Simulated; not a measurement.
Stepwise reaction of `C[SiH2]N` with ammonia, as a gas-phase model of exchange steps in deposition or etching. ΔE in kJ/mol; ΔG adds harmonic PBE0-D4 terms to CCSD(T)/CBS, at 1 bar.

Calculated with an electronic-structure code (gas phase, PBE0-D4/def2-TZVP geometries, no zero-point term in ΔE). CCSD(T)/CBS adds triple-zeta CCSD(T) − MP2 to the extrapolated MP2 energy (def2 sets, frozen cores). This one scheme is used for every species. Functionals use def2-TZVPP. B3LYP here is the variant with VWN-RPA as its local correlation; programs differ in this. One conformer a species, not always the lowest.

| step | reaction | PBE-D4 | B3LYP-D4 | ωB97M-V | CCSD(T)/CBS | ΔG(500 K) |
| --- | --- | --- | --- | --- | --- | --- |
| 1 | `C[SiH2]N` + NH₃ → `C[SiH](N)N` + H₂ | -42.6 | -45.6 | -46.7 | -46.5 | -43.7 |
| 2 | `C[SiH](N)N` + NH₃ → `C[Si](N)(N)N` + H₂ | -45.3 | -48.4 | -49.9 | -49.1 | -46.2 |

By hand: ΔE of the 2 steps together at CCSD(T)/CBS.

(-46.5) + (-49.1) = -95.6 kJ/mol, or -47.8 kJ/mol a step.

In ΔE the steps differ by no more than 2.6 kJ/mol. All are downhill at CCSD(T)/CBS. ΔG lies between -46.2 and -43.7 kJ/mol a step. PBE-D4 differs from CCSD(T)/CBS by 3.8 to 3.9 kJ/mol a step. Isolated molecules leave out the surface, adducts and barriers. Largest T1 diagnostic: 0.009.

Wall times of runs on species here (2 to 14 atoms): PBE-D4/def2-TZVPP single point (5 runs), 0.1 to 2.9 s each; PBE0-D4/def2-TZVP vibrational analysis (5 runs), 0.15 s to 2.9 min each. They ran on 2 to 4 threads of various AMD EPYC, Arm Neoverse and Intel Xeon processors (where recorded). Some hosts were shared, and the program was a development build.
